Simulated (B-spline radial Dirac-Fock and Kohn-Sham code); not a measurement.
# 3p3/2 emission of Fm⁶⁺

System: fermium as Fm⁶⁺ in the configuration 1s2 2s2 2p6 3s2 3p6 3d10 4s2 4p6 4d10 4f14 5s2 5p6 5d10 5f8 6s2 6p6.

The run's input, task.json:

```json
{"items": [{
  "Z": 100,
  "q": 6,
  "cfg": [[1, 0, 2], [2, 0, 2], [2, 1, 6], [3, 0, 2], [3, 1, 6], [3, 2, 10], [4, 0, 2], [4, 1, 6], [4, 2, 10], [4, 3, 14], [5, 0, 2], [5, 1, 6], [5, 2, 10], [5, 3, 8], [6, 0, 2], [6, 1, 6]],
  "A": 257,
  "rrms": 5.8852,
  "do": ["binding", "quiet", "decay"],
  "holes": ["K", "L1", "L2", "L3", "M1", "M2", "M3", "M4", "M5", "N1", "N2", "N3", "N4", "N5", "N6", "N7"]
}]}
```

Launch: `python xray_run.py task.json out`

Calculated with a radial finite-basis atomic code, using independent-particle radiative and Coulomb Auger rates from relativistic LDA hole-state orbitals, with Dirac-Fock energies.

```csv
line,multipole,energy (eV),width (meV),share (%)
M3-M4,E1,660.8,0.191,0.0822
M3-M5,E1,921.0,5.04,2.16
M3-N1,E1,3456.9,37.0,15.9
M3-N2,E2,3656.4,0.139,0.0596
M3-N3,E2,4031.6,0.119,0.0512
M3-N4,E1,4344.4,16.8,7.22
Mγ (M3-N5),E1,4411.1,123,52.9
M3-N6,E2,4824.8,0.366,0.157
M3-N7,E2,4842.7,2.18,0.936
M3-O1,E1,4960.3,9.95,4.27
M3-O4,E1,5267.3,4.13,1.77
M3-O5,E1,5282.0,31.2,13.4
M3-P1,E1,5366.2,2.29,0.983
M3-O7,E2,5422.5,0.135,0.0579
```

The listed lines hold 100.0 % of the radiative rate. The radiative width is 0.233 eV in the length form and 0.232 eV in the velocity form; the two differ because the transition energies are not eigenvalue differences of the potential that gave the orbitals.
